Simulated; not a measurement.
Results of a calculation; reference values are marked as such.
Os3+, configuration [Xe] 4f14 5d4 6p1 (not the ground configuration). Code: a radial shooting solver on a logarithmic mesh with Libxc functionals. Model: scalar-relativistic Kohn-Sham, SCAN, spin-polarised, spherical densities, finite nucleus; open shells are filled with parallel spins first (spin-orbit coupling, left out, can overturn this in heavy ions); meta-GGA in the generalised Kohn-Sham scheme; Fermi nuclear charge, rms radius 5.4126 fm.

Unscreened Slater integrals over Kohn-Sham orbitals (cm^-1). They are taken over the spin-up orbitals.

integral,value
"F0(6p,6p)",69439
"F2(6p,6p)",38121
"F0(6p,5d)",83063
"F2(6p,5d)",30554
"G1(6p,5d)",13814
"G3(6p,5d)",11754
"F0(6p,5p)",86725
"F2(6p,5p)",23501
"G0(6p,5p)",4591.2
"G2(6p,5p)",6317.8
"F0(6p,4f)",92120
"F2(6p,4f)",11842
"G2(6p,4f)",3048.0
"G4(6p,4f)",2816.8
"F0(5d,5d)",126940
"F2(5d,5d)",66776
"F4(5d,5d)",44459
"F0(5d,5p)",143590
"F2(5d,5p)",71708
"G1(5d,5p)",86130
"G3(5d,5p)",53467
"F0(5d,4f)",162740
"F2(5d,4f)",39082
"F4(5d,4f)",18477
"G1(5d,4f)",13958
"G3(5d,4f)",12729
"G5(5d,4f)",10073
"F0(5p,5p)",170940
"F2(5p,5p)",92511
"F0(5p,4f)",209400
"F2(5p,4f)",66308
"G2(5p,4f)",27385
"G4(5p,4f)",22582
"F0(4f,4f)",362090
"F2(4f,4f)",177170
"F4(4f,4f)",112240
"F6(4f,4f)",81060

Derived for the open shells (J is the average intra-shell exchange parameter used in DFT+U). 5d: Racah B = F2/49 - 5 F4/441 = 858.7 cm^-1, C = 35 F4/441 = 3528 cm^-1, C/B = 4.11, F4/F2 = 0.666, J = (F2 + F4)/14 = 7945 cm^-1. 6p: J = F2/5 = 7624 cm^-1.

The calculation behind this took 0.35 s on one thread (processor not recorded).
